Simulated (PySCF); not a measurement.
Telling isomers of C10H8 apart by NMR

[PySCF: structure optimised with GFN2-xTB; shieldings: GIAO PBE0/pcSseg-1; non-relativistic; a single conformation; rapidly exchanging positions averaged; no solvent model]

Referencing at the same level of theory: $^{1}$H (σref 31.72), $^{13}$C (σref 186.93) against TMS. Where no couplings were computed, multiplicities follow the n + 1 count of equivalent neighbours, and m marks all less simple cases (inequivalent or close neighbours, rings, F or P nearby). Shifts are as computed. Against solution values, carbons near 30 ppm lie about +3 ppm off and those near 130 ppm about +5 ppm. Of 1211 compounds with measured shifts, 218 miss one by over three times the rms of a fit or turn the order of signals round; such compounds aren't used in these exercises.

(1) Tabulate the signals of `C#CC#CC1=CCC=CC1`, `C#Cc1cccc(C=C)c1` and their relative energies.

(2) What is the quickest way to tell C#CC#CC1=CCC=CC1 from C#Cc1cccc(C=C)c1?

Answers

(1) 
```tsv
SMILES	carbon types	δC	δH	E rel. (kcal/mol)
C#CC#CC1=CCC=CC1	4×C 4×CH 2×CH2	146.4, 131.1, 129.3, 122.2, 84.2, 79.8, 79.7, 73.8, 33.6, 32.0	6.69 (t, 1H), 6.00 (m, 1H), 5.93 (m, 1H), 3.06 (m, 2H), 2.97 (m, 2H), 1.84 (s, 1H)	43.7
C#Cc1cccc(C=C)c1	3×C 6×CH 1×CH2	144.2, 142.1, 138.7, 135.7, 134.3, 134.0, 127.0, 120.5, 89.3, 87.0	8.29 (s, 1H), 7.72 (m, 1H), 7.58 (m, 1H), 7.32 (d, 1H), 6.86 (m, 1H), 6.31 (m, 1H), 5.67 (m, 1H), 2.79 (s, 1H)	0.0
```

Energies are electronic energies at PBE0/pcSseg-1 on these geometries, without zero-point or thermal terms, each for the one conformer computed, which needn't be the lowest.

(2) Both give the same number of carbon signals, but DEPT or the intensities differ. The first has an allylic sp3 CH2 at 33.6 ppm, the second a terminal =CH2 carbon at 120.5 ppm. Their most deshielded carbons lie at 146.4 and 144.2 ppm. In the proton spectra the most deshielded non-exchanging signals are 6.69 (t, 1H) and 8.29 (s, 1H).

Cost: of two timed runs behind this (PBE0/pcSseg-1 NMR shielding; inputs of 18 atoms), the shorter needed 18 s of wall time and the longer 61 s, on one thread of AMD EPYC 9R45 or Arm Neoverse N1. The hosts were shared, so the times are rough.
